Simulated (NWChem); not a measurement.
|  | SMILES | formula | geometry optimised at |
|---|---|---|---|
| A | CB(C)S | C2H7BS | PBE0/def2-SVP |
| B | C#CB(N)CF | C3H5BFN | PBE0/def2-SVP |
| C | [OH][W]([Cl])(=[NH])=[O] | WNH2O2Cl | PBE0/def2-SVP |
| D | [AsH2][SnH3] | SnAsH5 | PBE0/def2-SVP |

### Question
Rank by dipole moment, lowest first, as NWChem gives it at TPSS/def2-TZVP; def2 core potentials past Kr. Flexible species stand in one conformer each, which need not be the lowest.

### Answer
D (0.27 D), A (1.10 D), B (1.47 D), C (3.10 D)
